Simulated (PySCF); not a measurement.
# Electron correlation in Rn²⁺ (radon, charge +2)

[Xe] 4f14 5d10 6s1 6p4 7s1, high-spin 5P determinant (an excited configuration). Calculation: PySCF 2.14, in aug-cc-pwCVDZ-PP with ECP60MDF (6s5p4d1f, 48 functions); scalar relativity through the core potential. Frozen: 5s2 5p6 5d10; 6 electrons correlated.

| level | correlation energy (mhartree) |
| --- | --- |
| CCSD | -101.45 |
| (T) | -11.56 |
| CCSD(T) | -113.01 |

Diagnostics: T1 = 0.043, D1 = 0.1478, largest double amplitude 0.355.

Spin-orbit coupling is strong in this species (close to jj coupling), so the high-spin LS determinant is a model state, not a physical level. The outer electron is Rydberg-like, and this basis confines it to a smaller radius and binds it less than a complete one would. T1 exceeds 0.03, a sign that the reference determinant is poor. A double-excitation amplitude exceeds 0.15, a sign of near-degeneracy.

Cost of the coupled-cluster step: roughly 2.7 core-seconds, for 6 correlated electrons.

Spin-orbit coupling is strong in this species, so the high-spin LS determinant is a model state.
